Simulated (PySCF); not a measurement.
Calculation: PBE0-D3(BJ)/def2-TZVP // PBE0-D3(BJ)/def2-SVP run with PySCF 2.14.0. Isolated molecules, 0 K electronic values unless said otherwise. Excitations are Tamm–Dancoff values on a coarser integration grid. The basis has no diffuse functions, so Rydberg states are missing or too high.

Reference species (SMILES): `c1ccc2occc2c1` (neutral, multiplicity 1).

```json
{
  "S1–T1 gap (TDA)": "1.59 eV",
  "dipole_moment": "0.69 D",
  "S1 oscillator strength": "0.033",
  "HOMO–LUMO gap": "5.78 eV"
}
```

After one change: the S1–T1 gap (TDA) drops by 0.04 eV; the dipole moment falls by 0.39 D; the S1 oscillator strength rises by 0.079; the HOMO–LUMO gap drops by 0.53 eV.

What was changed between the two runs? The new species is one of these.
(A) `C=C1C=Cc2ccccc21`
(B) `B1C=Cc2ccccc21`
(C) `[CH]1=Cc2cccc[c]2[SnH2]1`
(D) `CB1C=Cc2ccccc21`

C, `[CH]1=Cc2cccc[c]2[SnH2]1`
